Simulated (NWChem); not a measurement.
System: BPH6; SMILES of its parts B.P

Input file for NWChem:

```
start job
memory heap 200 mb stack 900 mb global 1100 mb
geometry units angstroms noautosym nocenter noautoz
  B      0.000000     0.000000    -1.369523
  H      0.767624     0.913046    -1.660165
  H      0.406910    -1.121305    -1.660165
  H     -1.174533     0.208258    -1.660165
  P      0.000000     0.000000     0.552373
  H      1.236461    -0.219223     1.235327
  H     -0.808083    -0.961195     1.235327
  H     -0.428378     1.180418     1.235327
end
basis spherical
  B library def2-tzvp
  H library def2-tzvp
  P library def2-tzvp
end
dft
  xc b3lyp
  iterations 150
end
task dft gradient
```

Output (shortened):

```
             Northwest Computational Chemistry Package (NWChem) 7.3.0
             --------------------------------------------------------

                             Geometry "geometry" -> ""
                             -------------------------

 Output coordinates in angstroms (scale by  1.889725989 to convert to a.u.)

  No.       Tag          Charge          X              Y              Z
 ---- ---------------- ---------- -------------- -------------- --------------
    1 B                    5.0000     0.00000000     0.00000000    -1.36952300
    2 H                    1.0000     0.76762400     0.91304600    -1.66016500
    3 H                    1.0000     0.40691000    -1.12130500    -1.66016500
    4 H                    1.0000    -1.17453300     0.20825800    -1.66016500
    5 P                   15.0000     0.00000000     0.00000000     0.55237300
    6 H                    1.0000     1.23646100    -0.21922300     1.23532700
    7 H                    1.0000    -0.80808300    -0.96119500     1.23532700
    8 H                    1.0000    -0.42837800     1.18041800     1.23532700

 Effective nuclear repulsion energy (a.u.)      58.9199828700

                                 NWChem DFT Module
                                 -----------------

 Summary of "ao basis" -> "ao basis" (spherical)
 ------------------------------------------------------------------------------
       Tag                 Description            Shells   Functions and Types
 ---------------- ------------------------------  ------  ---------------------
 B                         def2-tzvp                11       31   5s3p2d1f
 H                         def2-tzvp                 4        6   3s1p
 P                         def2-tzvp                13       37   5s5p2d1f

            General Information
            -------------------
          SCF calculation type: DFT
          Wavefunction type:  closed shell.
          No. of atoms     :     8
          No. of electrons :    26
           Alpha electrons :    13
            Beta electrons :    13
          Charge           :     0
          Spin multiplicity:     1
          Use of symmetry is: off; symmetry adaption is: off
          Maximum number of iterations: 150
          AO basis - number of functions:   104
                     number of shells:    48
          Convergence on energy requested:  1.00D-06
          Convergence on density requested:  1.00D-05
          Convergence on gradient requested:  5.00D-04

              XC Information
              --------------
                         B3LYP Method XC Potential
                     Hartree-Fock (Exact) Exchange  0.200
                        Slater Exchange Functional  0.800 local
                    Becke 1988 Exchange Functional  0.720 non-local
              Lee-Yang-Parr Correlation Functional  0.810
                  VWN I RPA Correlation Functional  0.190 local

             Grid Information
             ----------------
          Grid used for XC integration:  medium
          Radial quadrature: Mura-Knowles
          Angular quadrature: Lebedev.
          Tag              B.-S. Rad. Rad. Pts. Rad. Cut. Ang. Pts.
          ---              ---------- --------- --------- ---------
          B                   0.85       49          10.0       434
          H                   0.35       45          11.0       434
          P                   1.00       88           9.0       590
          Grid pruning is: on
          Number of quadrature shells:   407
          Spatial weights used:  Erf1

      Superposition of Atomic Density Guess
      -------------------------------------

 Sum of atomic energies:        -368.18468236

      Non-variational initial energy
      ------------------------------

 Total energy =    -369.100337
 1-e energy   =    -623.279870
 2-e energy   =     195.259551
 HOMO         =      -0.385779
 LUMO         =       0.073044

   convergence    iter        energy       DeltaE   RMS-Dens  Diis-err
 ---------------- ----- ----------------- --------- --------- ---------
 d= 0,ls=0.0,diis     1   -369.7860789358 -4.29D+02  6.48D-03  5.37D-01
 d= 0,ls=0.0,diis     2   -369.8136310512 -2.76D-02  3.92D-03  1.11D-01
 d= 0,ls=0.0,diis     3   -369.8283948741 -1.48D-02  1.31D-03  4.19D-02
 d= 0,ls=0.0,diis     4   -369.8350611420 -6.67D-03  1.59D-04  3.61D-04
 d= 0,ls=0.0,diis     5   -369.8351224725 -6.13D-05  4.63D-05  3.26D-05
  Resetting Diis
 d= 0,ls=0.0,diis     6   -369.8351272022 -4.73D-06  1.17D-05  3.59D-06
 d= 0,ls=0.0,diis     7   -369.8351277169 -5.15D-07  8.84D-07  8.95D-09

         Total DFT energy =     -369.835127716889
      One electron energy =     -625.047239918685
           Coulomb energy =      225.829988761908
    Exchange-Corr. energy =      -29.537859430135
 Nuclear repulsion energy =       58.919982870022

 Numeric. integr. density =       25.999992956852

                       DFT Final Molecular Orbital Analysis
                       ------------------------------------

 Vector   11  Occ=2.000000D+00  E=-3.242512D-01
              MO Center= -2.5D-06,  2.3D-06, -6.8D-01, r^2= 2.8D+00
   Bfn.  Coefficient  Atom+Function         Bfn.  Coefficient  Atom+Function
  ----- ------------  ---------------      ----- ------------  ---------------
    66      0.324646  5 P  pz                53     -0.243537  5 P  s
     8     -0.229867  1 B  pz                54     -0.228922  5 P  s
    69      0.198340  5 P  pz                63      0.158061  5 P  pz
     4      0.144542  1 B  s                 52      0.144299  5 P  s
    57     -0.131326  5 P  pz                11     -0.123825  1 B  pz

 Vector   12  Occ=2.000000D+00  E=-3.091410D-01
              MO Center= -1.7D-01,  2.5D-01, -1.3D+00, r^2= 2.2D+00
   Bfn.  Coefficient  Atom+Function         Bfn.  Coefficient  Atom+Function
  ----- ------------  ---------------      ----- ------------  ---------------
     6      0.280938  1 B  px                45     -0.226623  4 H  s
    33      0.196912  2 H  s                  9      0.180204  1 B  px
    46     -0.161697  4 H  s                 44     -0.150387  4 H  s
    34      0.140498  2 H  s                 32      0.130671  2 H  s
    89     -0.083974  6 H  s                 95      0.072964  7 H  s

 Vector   13  Occ=2.000000D+00  E=-3.091408D-01
              MO Center=  1.7D-01, -2.5D-01, -1.3D+00, r^2= 2.2D+00
   Bfn.  Coefficient  Atom+Function         Bfn.  Coefficient  Atom+Function
  ----- ------------  ---------------      ----- ------------  ---------------
     7      0.280938  1 B  py                39     -0.244530  3 H  s
    10      0.180203  1 B  py                40     -0.174473  3 H  s
    38     -0.162269  3 H  s                 33      0.147995  2 H  s
    34      0.105594  2 H  s                 32      0.098209  2 H  s
    45      0.096532  4 H  s                101     -0.090609  8 H  s

 Vector   14  Occ=0.000000D+00  E= 3.336943D-04
              MO Center= -7.2D-06,  1.7D-05,  9.7D-01, r^2= 5.6D+00
   Bfn.  Coefficient  Atom+Function         Bfn.  Coefficient  Atom+Function
  ----- ------------  ---------------      ----- ------------  ---------------
    54      2.481455  5 P  s                  5     -0.986241  1 B  s
    89     -0.755297  6 H  s                 95     -0.755295  7 H  s
   101     -0.755341  8 H  s                 14     -0.512676  1 B  pz
    11     -0.466440  1 B  pz                52     -0.232429  5 P  s
    53      0.224783  5 P  s                 22     -0.197303  1 B  d  0

 Vector   15  Occ=0.000000D+00  E= 3.321045D-03
              MO Center= -4.2D-02,  2.9D-02,  6.0D-01, r^2= 3.8D+00
   Bfn.  Coefficient  Atom+Function         Bfn.  Coefficient  Atom+Function
  ----- ------------  ---------------      ----- ------------  ---------------
    68      1.258834  5 P  py               101     -1.174442  8 H  s
    95      0.906839  7 H  s                 65      0.316784  5 P  py
    89      0.267654  6 H  s                 13     -0.261981  1 B  py
    62      0.173624  5 P  py               100     -0.165236  8 H  s
    94      0.127583  7 H  s                 56     -0.125994  5 P  py

 Vector   16  Occ=0.000000D+00  E= 3.321353D-03
              MO Center=  4.2D-02, -2.9D-02,  6.0D-01, r^2= 3.8D+00
   Bfn.  Coefficient  Atom+Function         Bfn.  Coefficient  Atom+Function
  ----- ------------  ---------------      ----- ------------  ---------------
    67      1.258834  5 P  px                89     -1.201634  6 H  s
    95      0.832589  7 H  s                101      0.369031  8 H  s
    64      0.316786  5 P  px                12     -0.261982  1 B  px
    61      0.173624  5 P  px                88     -0.169061  6 H  s
    55     -0.125994  5 P  px                94      0.117141  7 H  s

     Multipole analysis of the density
     ---------------------------------

     L   x y z        total         alpha         beta         nuclear
     -   - - -        -----         -----         ----         -------
     0   0 0 0     -0.000000    -13.000000    -13.000000     26.000000

     1   1 0 0     -0.000001     -0.000002     -0.000002      0.000002
     1   0 1 0      0.000001      0.000002      0.000002     -0.000002
     1   0 0 1      1.558225      0.624660      0.624660      0.308906

     2   2 0 0    -17.568845    -16.818767    -16.818767     16.068689
     2   1 1 0      0.000000      0.000001      0.000001     -0.000002
     2   1 0 1      0.000001      0.000004      0.000004     -0.000006
     2   0 2 0    -17.568850    -16.818767    -16.818767     16.068684
     2   0 1 1     -0.000002     -0.000004     -0.000004      0.000006
     2   0 0 2    -20.315442    -58.012209    -58.012209     95.708977

            General Information
            -------------------
          SCF calculation type: DFT
          Wavefunction type:  closed shell.
          No. of atoms     :     8
          No. of electrons :    26
           Alpha electrons :    13
            Beta electrons :    13
          Charge           :     0
          Spin multiplicity:     1
          Use of symmetry is: off; symmetry adaption is: off
          Maximum number of iterations: 150
          AO basis - number of functions:   104
                     number of shells:    48
          Convergence on energy requested:  1.00D-06
          Convergence on density requested:  1.00D-05
          Convergence on gradient requested:  5.00D-04

              XC Information
              --------------
                         B3LYP Method XC Potential
                     Hartree-Fock (Exact) Exchange  0.200
                        Slater Exchange Functional  0.800 local
                    Becke 1988 Exchange Functional  0.720 non-local
              Lee-Yang-Parr Correlation Functional  0.810
                  VWN I RPA Correlation Functional  0.190 local

             Grid Information
             ----------------
          Grid used for XC integration:  medium
          Radial quadrature: Mura-Knowles
          Angular quadrature: Lebedev.
          Tag              B.-S. Rad. Rad. Pts. Rad. Cut. Ang. Pts.
          ---              ---------- --------- --------- ---------
          B                   0.85       49          10.0       434
          H                   0.35       45          11.0       434
          P                   1.00       88           9.0       590
          Grid pruning is: on
          Number of quadrature shells:   407
          Spatial weights used:  Erf1

          Convergence Information
          -----------------------
          Convergence aids based upon iterative change in
          total energy or number of iterations.
          Levelshifting, if invoked, occurs when the
          HOMO/LUMO gap drops below (HL_TOL):  1.00D-02
          DIIS, if invoked, will attempt to extrapolate
          using up to (NFOCK): 10 stored Fock matrices.

                    Damping( 0%)  Levelshifting(0.5)       DIIS
                  --------------- ------------------- ---------------
          dE  on:    start            ASAP                start
          dE off:    2 iters        150 iters           150 iters

                            NWChem DFT Gradient Module
                            --------------------------

  charge          =   0.00
  wavefunction    = closed shell

                         DFT ENERGY GRADIENTS

    atom               coordinates                        gradient
                 x          y          z           x          y          z
   1 B       0.000000   0.000000  -2.588023    0.000001   0.000001   0.007517
   2 H       1.450599   1.725407  -3.137257    0.005723   0.006807  -0.001893
   3 H       0.768948  -2.118959  -3.137257    0.003034  -0.008359  -0.001894
   4 H      -2.219546   0.393551  -3.137257   -0.008757   0.001551  -0.001897
   5 P       0.000000   0.000000   1.043834    0.000001   0.000000  -0.016741
   6 H       2.336572  -0.414271   2.334430    0.007451  -0.001321   0.004969
   7 H      -1.527055  -1.816395   2.334430   -0.004871  -0.005794   0.004970
   8 H      -0.809517   2.230667   2.334430   -0.002583   0.007116   0.004969
```

Level: B3LYP/def2-TZVP. Structure relaxed at the PBE-D3(BJ)/def2-SVP level.
